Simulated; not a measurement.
ZnCCl₄O₃³⁻ (relaxed from a model of [ZnCl4(CO3)]4-, whose bonding it doesn't keep). Total charge -3; doublet. Geometry PBE0-D4/def2-SVPD, loosely relaxed, that of the charge -4 singlet; atoms count from 1.

```xyz
9

Zn    0.556   -0.145    0.705
Cl  -13.819   -9.568    0.446
Cl    5.927   11.571  -10.643
O     1.135   -1.399    2.164
C     1.997   -0.500    2.598
O     2.741   -0.683    3.580
O     1.988    0.614    1.892
Cl   -1.582    0.790    0.769
Cl    1.057   -0.678   -1.511
```

A multiply charged anion in the gas phase is held together partly by the finite basis. The highest occupied level of the charge -3 doublet lies above zero (up to 1.19 eV). The electron is either unbound and held by the finite basis, or the level is raised by self-interaction error. The geometry of the charge -3 doublet is only loosely relaxed. In the doublet geometry the species has come apart into loosely held pieces.

Question: Estimate the Mulliken populations from the PBE0/def2-SVP orbitals of the program.

Answer: 
| atom | charge (e) | spin (α − β) | d electrons |
| --- | --- | --- | --- |
| Zn1 | 0.71 | 0.00 | 9.96 |
| Cl2 | -0.80 | 0.20 | – |
| Cl3 | -0.80 | 0.20 | – |
| O4 | -0.48 | 0.19 | – |
| C5 | 0.35 | -0.06 | – |
| O6 | -0.34 | 0.26 | – |
| O7 | -0.48 | 0.19 | – |
| Cl8 | -0.59 | 0.01 | – |
| Cl9 | -0.59 | 0.01 | – |
Mulliken values depend strongly on the basis.

Question: Where does the spin sit?

Answer: Summed by element: Zn 0.00, Cl 0.43, O 0.63, C -0.06, of 1 unpaired in all. Largest on single atoms: O6 0.26, Cl3 0.20, Cl2 0.20.

Question: And the Mayer bond orders between heavy atoms (over 0.3)?

Answer: Zn1–O4 0.41 (2.01 Å); Zn1–O7 0.41 (2.01 Å); Zn1–Cl8 0.65 (2.33 Å); Zn1–Cl9 0.65 (2.33 Å); O4–C5 1.30 (1.32 Å); C5–O6 1.77 (1.25 Å); C5–O7 1.30 (1.32 Å).
